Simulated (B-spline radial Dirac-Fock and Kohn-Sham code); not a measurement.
## Scattering functions of Rb²⁶⁺

System: the Rb²⁶⁺ ion, configuration 1s2 2s2 2p6 3s1.

Input file task.json (cfg lists n, l and occupation; rrms is the nuclear radius in fm):

```json
{"items": [{
  "Z": 37,
  "q": 26,
  "cfg": [[1, 0, 2], [2, 0, 2], [2, 1, 6], [3, 0, 1]],
  "A": 85,
  "rrms": 4.2036,
  "do": ["scatter"],
  "s": [0.0, 0.06, 0.07, 0.09, 0.11, 0.14, 0.17, 0.22, 0.27, 0.34, 0.43, 0.54, 0.68, 0.85, 1.06, 1.33, 1.67, 2.09, 2.62, 3.28, 4.11, 5.15, 6.46],
  "pz": [0, 0.1, 0.14, 0.18, 0.25, 0.34, 0.46, 0.63, 0.86, 1.2, 1.6, 2.2, 2.9, 4.0, 5.4, 7.3, 10.0, 14.0, 18.0, 25.0, 34.0],
  "hv_scatter": [1000, 5000, 8047.8, 10000, 20000, 30000, 100000, 200000]
}]}
```

Run with: `python xray_run.py task.json out`

Level of theory: configuration-average Dirac-Fock orbitals; a B-spline atomic structure program. f₀ is the Fourier transform of the spherical electron density, S the Waller-Hartree incoherent function, and s = sin θ/λ.

```
s (Å⁻¹)      f₀       S
      0  11.000   0.000
   0.06  10.988   0.018
   0.07  10.984   0.025
   0.09  10.973   0.041
   0.11  10.960   0.061
   0.14  10.935   0.098
   0.17  10.905   0.143
   0.22  10.842   0.236
   0.27  10.764   0.348
   0.34  10.631   0.532
   0.43  10.425   0.804
   0.54  10.126   1.169
   0.68   9.689   1.650
   0.85   9.107   2.226
   1.06   8.360   2.909
   1.33   7.419   3.768
   1.67   6.315   4.825
   2.09   5.098   6.007
   2.62   3.815   7.200
   3.28   2.664   8.236
   4.11   1.837   9.024
   5.15   1.373   9.600
   6.46   1.114  10.068
```

f₀ starts at the number of electrons, 11, and has fallen to half at s ≈ 1.95 Å⁻¹. The sum of ⟨r²⟩ over the electrons is 0.4513 bohr².

Values without a named source are computed, but for edge energies of neutral atoms, which are taken from tables.
